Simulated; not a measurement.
All-electron atom: Rb11+ in [He] 2s2 2p5 3s2 3p6 3d9 (not the ground configuration). All-electron calculation, non-relativistic Kohn-Sham, PBE, spin-polarised, spherical densities, point nucleus; open shells are filled with parallel spins first (spin-orbit coupling, left out, can overturn this in heavy ions); relativity is left out, which matters for an element this heavy. Program: a radial shooting solver on a logarithmic mesh with Libxc functionals.

X-ray form factor f0, the Fourier transform of the density (f0(0) = 26):

sin(theta)/lambda (1/angstrom),f0 (electrons)
0.05,25.910
0.1,25.641
0.15,25.202
0.2,24.607
0.25,23.871
0.3,23.016
0.4,21.037
0.5,18.856
0.6,16.647
0.8,12.654
1,9.646
1.25,7.277
1.5,5.978
2,4.697

Run time: the calculation behind this took 0.16 s of wall time on one thread (processor not recorded).
